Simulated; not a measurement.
[OsCp(C5H4Cl)]+ (C₁₀H₉ClOs⁺). Total charge 1; quartet. Geometry PBE-D4/def2-SVP; atoms count from 1.

```xyz
21

Os   -0.132    0.332   -0.641
C     0.421    1.145    1.716
C    -0.965    0.871    1.698
C    -1.563    1.582    0.585
C    -0.522    2.369   -0.045
C     0.726    2.018    0.598
H     1.159    0.714    2.405
H    -1.501    0.193    2.375
H    -2.636    1.626    0.356
H    -0.661    3.124   -0.831
H     1.710    2.452    0.377
C     1.403   -1.229   -1.252
Cl    2.943   -0.819   -1.884
C     0.170   -1.295   -2.018
C    -0.855   -1.753   -1.102
C    -0.211   -2.106    0.152
C     1.156   -1.778    0.071
H     0.070   -1.114   -3.097
H    -1.897   -1.971   -1.367
H    -0.725   -2.497    1.040
H     1.911   -1.863    0.864
```

In the def2 sets Os takes a core potential; there is no spin–orbit coupling. Single mean-field runs in def2-TZVP are fitted with def2-universal-jkfit. At PBE0-D4/def2-TZVP a doublet of charge 1 lies 2.28 eV below the quartet, each at its own geometry.

(1) Estimate the Mulliken populations from the PBE0/def2-TZVP orbitals of the program.

(2) Where does the spin sit?

(3) And the Mayer bond orders between heavy atoms (over 0.3)?

Answers

(1) 
| atom | charge (e) | spin (α − β) | d electrons |
| --- | --- | --- | --- |
| Os1 | 0.68 | 2.30 | 6.24 |
| C2 | -0.08 | 0.17 | – |
| C3 | -0.11 | 0.11 | – |
| C4 | -0.21 | 0.01 | – |
| C5 | -0.14 | 0.08 | – |
| C6 | -0.23 | -0.01 | – |
| H7 | 0.18 | -0.01 | – |
| H8 | 0.18 | -0.01 | – |
| H9 | 0.19 | 0.00 | – |
| H10 | 0.21 | 0.01 | – |
| H11 | 0.19 | 0.00 | – |
| C12 | -0.06 | 0.02 | – |
| Cl13 | 0.01 | 0.02 | – |
| C14 | -0.14 | 0.08 | – |
| C15 | -0.24 | -0.02 | – |
| C16 | -0.08 | 0.16 | – |
| C17 | -0.11 | 0.11 | – |
| H18 | 0.22 | 0.01 | – |
| H19 | 0.19 | 0.00 | – |
| H20 | 0.18 | -0.01 | – |
| H21 | 0.19 | -0.01 | – |
Mulliken values depend strongly on the basis.

(2) Summed by element: Os 2.30, C 0.70, H -0.01, Cl 0.02, of 3 unpaired in all. Largest on single atoms: Os1 2.30, C2 0.17, C16 0.16.

(3) Os1–C4 0.51 (2.26 Å); Os1–C5 0.59 (2.16 Å); Os1–C6 0.51 (2.26 Å); Os1–C12 0.47 (2.27 Å); Os1–C14 0.59 (2.15 Å); Os1–C15 0.51 (2.25 Å); C2–C3 1.38 (1.41 Å); C2–C6 1.18 (1.45 Å); C3–C4 1.19 (1.45 Å); C4–C5 1.15 (1.45 Å); C5–C6 1.16 (1.45 Å); C12–Cl13 1.16 (1.71 Å); C12–C14 1.10 (1.45 Å); C12–C17 1.16 (1.45 Å); C14–C15 1.13 (1.45 Å); C15–C16 1.18 (1.45 Å); C16–C17 1.37 (1.41 Å).
